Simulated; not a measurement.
Cm, 96 electrons, occupied as [Hg] 5f7 6p5.75 6d1.25 7s2 (fractional occupations, a model configuration). Method: Dirac Kohn-Sham, PBE, spin-unpolarised, spherical densities, point nucleus; open shells are shared between the two j in proportion to 2j + 1; computed with a radial shooting solver on a logarithmic mesh with Libxc functionals.

Unscreened Slater integrals over Kohn-Sham orbitals (eV). Large and small components are both included. Empty in this configuration: 7p1/2.

F0(6d5/2,6d5/2): 7.7013
F2(6d5/2,6d5/2): 3.8292
F4(6d5/2,6d5/2): 2.4664
F0(6d5/2,6d3/2): 8.0178
F2(6d5/2,6d3/2): 3.9923
G2(6d5/2,6d3/2): 3.9796
G4(6d5/2,6d3/2): 2.5706
F0(6d5/2,7s1/2): 6.9296
G2(6d5/2,7s1/2): 2.9162
F0(6d5/2,5f7/2): 10.005
F2(6d5/2,5f7/2): 2.8695
F4(6d5/2,5f7/2): 1.4621
G1(6d5/2,5f7/2): 1.6445
G3(6d5/2,5f7/2): 1.1894
G5(6d5/2,5f7/2): 0.88360
F0(6d5/2,7p1/2): 5.6526
G3(6d5/2,7p1/2): 1.4798
F0(6d3/2,6d3/2): 8.3743
F2(6d3/2,6d3/2): 4.2049
F0(6d3/2,7s1/2): 7.1358
G2(6d3/2,7s1/2): 2.7737
F0(6d3/2,5f7/2): 10.726
F2(6d3/2,5f7/2): 3.3076
G3(6d3/2,5f7/2): 1.4560
G5(6d3/2,5f7/2): 1.0781
F0(6d3/2,7p1/2): 5.7603
G1(6d3/2,7p1/2): 2.0110
F0(7s1/2,7s1/2): 6.4839
F0(7s1/2,5f7/2): 8.2415
G3(7s1/2,5f7/2): 0.47162
F0(7s1/2,7p1/2): 5.4523
G1(7s1/2,7p1/2): 3.3404
F0(5f7/2,5f7/2): 20.008
F2(5f7/2,5f7/2): 9.8075
F4(5f7/2,5f7/2): 6.3604
F6(5f7/2,5f7/2): 4.6544
F0(5f7/2,7p1/2): 6.2867
G4(5f7/2,7p1/2): 0.20845
F0(7p1/2,7p1/2): 4.8240

Run time: the calculation behind this took 0.25 s on one thread (processor not recorded).
